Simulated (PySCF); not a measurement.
Two species compared at the same levels of theory.

First species: C4H8F2O2.
Structure used (PBE0-D3(BJ)/def2-SVP), in Å, numbered top down from 1:
```xyz
16
C4H8F2O2 angstrom
C     -0.2830    1.8125    0.7714
C      0.0901    0.4277    0.3191
O      1.4074    0.4657   -0.1523
C      1.8971   -0.7167   -0.6421
F      1.9075   -1.6852    0.3285
O     -0.7608   -0.0031   -0.7223
C     -1.6127   -1.0248   -0.4088
F     -2.6258   -0.5897    0.4035
H     -1.3093    1.8033    1.1610
H      0.4068    2.1571    1.5537
H     -0.2280    2.5000   -0.0844
H      0.0188   -0.2994    1.1510
H      1.2847   -1.0980   -1.4779
H      2.9313   -0.5241   -0.9637
H     -1.0910   -1.8413    0.1276
H     -2.0501   -1.3875   -1.3518
```

Second species: C9H7BCl2.
Atom-mapped SMILES: `[Cl:1][B:2]([Cl:3])[C:4]1=[CH:5][CH2:6][c:7]2[cH:8][cH:9][cH:10][cH:11][c:12]21` (hydrogens: H13 on C5; H14, H15 on C6; H16 on C8; H17 on C9; H18 on C10; H19 on C11)

Levels: CAM-B3LYP/def2-SVPD for dipole moment, HOMO energy, LUMO energy, HOMO–LUMO gap, static isotropic polarisability and electronic spatial extent ⟨r²⟩ about the centre of nuclear charge; TDDFT CAM-B3LYP/def2-SVPD for lowest singlet excitation; TDA CAM-B3LYP/def2-SVPD for lowest triplet excitation (Tamm–Dancoff); PBE0-D3(BJ)/def2-SVP for rotational constant A and rotational constant C. Geometries: PBE0-D3(BJ)/def2-SVP. Each structure is a single optimised conformer of the isolated species, non-relativistic unless stated. Electronic properties by PySCF.

The conformers computed, where there is a choice (atom-mapped SMILES and torsion angles):
- `[CH3:1][CH:2]([O:3][CH2:4][F:5])[O:6][CH2:7][F:8]`: C1–C2–O3–C4 -178°, C2–O3–C4–F5 -61°, C1–C2–O6–C7 -112°, C2–O6–C7–F8 73°
- `[Cl:1][B:2]([Cl:3])[C:4]1=[CH:5][CH2:6][c:7]2[cH:8][cH:9][cH:10][cH:11][c:12]21`: Cl1–B2–C4–C5 -177°

| property | column X | column Y |
| --- | --- | --- |
| dipole moment | 2.67 D | 1.07 D |
| HOMO energy | -7.89 eV | -10.19 eV |
| LUMO energy | -1.08 eV | 1.29 eV |
| HOMO–LUMO gap | 6.81 eV | 11.48 eV |
| lowest singlet excitation | 4.27 eV | 8.55 eV |
| lowest triplet excitation (Tamm–Dancoff) | 2.86 eV | 8.37 eV |
| static isotropic polarisability | 142.1 au | 61.0 au |
| electronic spatial extent ⟨r²⟩ about the centre of nuclear charge | 2910 bohr² | 1087 bohr² |
| rotational constant A | 1.339 GHz | 2.895 GHz |
| rotational constant C | 0.348 GHz | 1.057 GHz |

Problem. Which column belongs to which species?

Solution. Column X is the second species and column Y the first. The first has 16 atoms and 66 electrons, the second 19 and 100.

Problem. How does each property change from the first species to the second?

Solution. dipole moment +1.60 D; HOMO energy +2.30 eV; LUMO energy -2.37 eV; HOMO–LUMO gap -4.67 eV; lowest singlet excitation -4.28 eV; lowest triplet excitation (Tamm–Dancoff) -5.51 eV; static isotropic polarisability +81.1 au; electronic spatial extent ⟨r²⟩ about the centre of nuclear charge +1823 bohr²; rotational constant A -1.556 GHz; rotational constant C -0.709 GHz.

On the first: No computed singlet falls in the visible range (750 to 380 nm, 1.65 to 3.26 eV); S1 lies 5.29 eV above its blue end. S1 lies 2.93 eV below the HOMO–LUMO gap; its leading configuration is HOMO→LUMO, weight 0.88.

On the second: No computed singlet falls in the visible range (750 to 380 nm, 1.65 to 3.26 eV); S1 lies 1.01 eV above its blue end. The principal polarisabilities are 83.0, 161.6 and 181.7 au; their mean is the isotropic value.

Wall-clock times with 16 to 19 atoms in the input: PBE0-D3(BJ)/def2-SVP geometry optimisation (2 runs), 2.8 to 3.4 min each; TDDFT CAM-B3LYP/def2-SVPD (2 runs), 2.4 to 11 min each. They ran on one thread of Arm Neoverse N1 or Arm Neoverse V1. This isn't a like-for-like benchmark. The hosts were shared with other jobs.
